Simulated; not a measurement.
A made-up structure of C$_{2}$H$_{3}$BO, singlet:

| atom | x (Å) | y (Å) | z (Å) |
| --- | --- | --- | --- |
| B1 | 0.6225 | -0.6603 | 0.0816 |
| C2 | 0.1830 | 0.4356 | 0.6984 |
| C3 | -0.7800 | 0.4323 | -0.5299 |
| O4 | -0.2075 | -0.7429 | -1.0682 |
| H5 | -1.5819 | 0.9737 | -0.9628 |
| H6 | 0.4837 | 0.9226 | 1.6087 |
| H7 | 1.4228 | -1.4721 | 0.2341 |

It is relaxed with PBE-D4/def2-SVP and then PBE0-D4/def2-TZVP. Atoms count as bonded within 1.22 times the sum of their covalent radii (H–H: 0.88 Å). The end point is not checked to be a true minimum.

Q: Does its bonding change? (Judge from chemistry; the calculation decides.)

A: By the calculation: No: no bond forms or breaks.

Where it ends: The first stage lowers the energy by 2.06 eV in 16 steps. It ends as C₂H₃BO ([CH]1[BH]2[O][CH]12):
```
7
angstrom
B 0.7246 -0.7149 -0.0531
C 0.3007 0.6153 0.5750
C -0.5945 0.4282 -0.4128
O -0.0121 -0.5110 -1.2636
H -1.6344 0.6960 -0.5898
H 0.1968 1.1400 1.5091
H 1.1616 -1.7647 0.2971
```

Labels in which every atom is bracketed show which atoms are joined, not bond orders.

For scale, one of the runs: PBE0-D4/def2-TZVP relaxation, 142 basis functions, launched by `dft run in.yaml --threads 2 --pin off --events-out ev --progress --plain --max-ram 4352MiB`. Hardware: 2 CPU threads of an Arm Neoverse N1, shared host. Wall time about 34 s.
